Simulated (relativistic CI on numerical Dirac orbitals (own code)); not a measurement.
Ra LXXIII: sensitivity of the levels to the model

Base calculation: Dirac-Coulomb-Breit CI, orbitals from a KLI potential per configuration, model QED, unscaled Slater integrals.

Configurations in the expansion (outside the closed core [Ne]): 3s2.3p4, 3s2.3p3.3d, 3s.3p5, 3p6, 3s.3p4.3d, 3s.3p3.3d2, 3p5.3d, 3s2.3p2.3d.4p, 3s2.3p3.4s, 3s.3p3.3d.4s, 3p5.4s, 3s2.3p3.4p, 3s2.3p2.3d2, 3s2.3p.3d3, 3s.3p2.3d3, 3s2.3p.3d2.4s, 3s2.3p.3d2.4p, 3p4.3d2, 3p3.3d3, 3p3.3d2.4s, 3p3.3d2.4p. Double excitations out of closed p, d and f shells are left out; levels of such configurations are missing from the list, as are those of other unlisted configurations, and high levels can miss mixing partners.

Variants: (1) P86 correlation estimate; (2) one mean potential for all configurations. Shifts of the energy above 3s2.3p4 3P_2, in eV, for the lowest level and the first level of each name with at least 55 % of one term (blank where a level changes its place among those of its configuration and J or its character, or is not in the variant):

| Level | Base | Δ(1) | Δ(2) |
| --- | --- | --- | --- |
| 3s2.3p4 3P_2 | 0.00 | 0.00 | 0.00 |
| 3s2.3p4 1S_0 | 25.05 | 0.00 | 0.00 |
| 3s2.3p3.3d 3P°_0 | 305.28 | +0.42 | -0.27 |
| 3s2.3p2.3d2 3P_0 | 633.54 | +0.73 | -0.32 |
| 3s2.3p4 3P_1 | 816.15 | 0.00 | +0.02 |
| 3s2.3p4 1D_2 | 827.56 | 0.00 | +0.02 |
| 3s.3p5 3P°_2 | 1060.08 | +0.22 | +0.14 |
| 3s2.3p3.3d 3G°_5 | 1294.67 | +0.42 | -0.28 |
| 3s2.3p3.3d 1S°_0 | 1299.83 | +0.42 | -0.28 |
| 3s.3p4.3d 3P_0 | 1385.30 | +0.62 | -0.07 |

At this charge energies of transitions that change n are usually good to better than 1 %, and those within a shell (Δn = 0) to a few per cent.

Ionisation energy from the two ground configurations alone: base 9043.43 eV; P86 correlation estimate 9045.56 eV. The NIST ASD value (theoretical) is 9040 eV.

LS names give the leading component of a level, which can be under half, so a name can repeat, a term be missing and a line seem to break the LS rules.

Run times: 3 timed runs behind this took 2.1 to 2.7 s of wall time each, on one thread of Arm Neoverse V1. The hosts were shared with other jobs, which can slow a run.
